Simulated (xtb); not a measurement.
anisole (C7H8O), singlet, geometry from GFN2-xTB, atoms displaced at random by about 0.06 Å a coordinate; GFN2-xTB (xtb 6.7.1).

This input is right and runs as meant.

xtb was given this input:
```
$ xtb mol.xyz --gfn 2 --chrg 0 --uhf 0 --opt --json

# file mol.xyz
16

C     -2.79184313     0.39004168    -0.19586036
O     -1.63223629    -0.30608736    -0.66945777
C     -0.51583817    -0.21694205    -0.28166140
C      0.62337225    -0.93159991    -0.85602295
C      1.85833295    -0.76231585    -0.57256086
C      2.35456514     0.16999890     0.52260278
C      1.14644327     1.07017612     1.09733723
C      0.04997318     0.73712936     0.82168727
H     -3.65464799    -0.22317771    -0.68819424
H     -2.87094874     0.07627390     0.85741359
H     -2.70371757     1.29336549    -0.18815328
H      0.35084770    -1.63795408    -1.58945330
H      2.81864194    -1.26277680    -0.96377500
H      3.15803280     0.33139806     0.75575109
H      1.44054303     1.71171413     1.93203154
H     -0.83970537     1.41482376     1.16620642
```

It converges to -23.11319 Eh.

Edit:
```diff
-$ xtb mol.xyz --gfn 2 --chrg 0 --uhf 0 --opt --json
+$ xtb mol.xyz --gfn 3 --chrg 0 --uhf 0 --opt --json
```

Task: What does the program do after this edit?

Result: --gfn 3 names no method. The program accepts it and gives the same energy as the correct input, -23.11319 Eh, so here the slip does no harm.

Edit:
```diff
-$ xtb mol.xyz --gfn 2 --chrg 0 --uhf 0 --opt --json
+$ xtb mol.xyz --gfn 2 --chrg 0 --uhf 0 --opt --gnf2 --json
```

Task: What happens when this is run?

Result: An option is misspelt. The program ignores the option; the run is otherwise unchanged.

Edit:
```diff
-$ xtb mol.xyz --gfn 2 --chrg 0 --uhf 0 --opt --json
+$ xtb mol.xyz --gfn 2 --chrg 0 --uhf 0 --opt --alpb tf --json
```

Task: What does the program do after this edit?

Result: The solvent name is misspelt. The program stops before any SCF cycle: `-1- solv_model_loadInternalParam: solvent: 'tf' is not parametrized`.
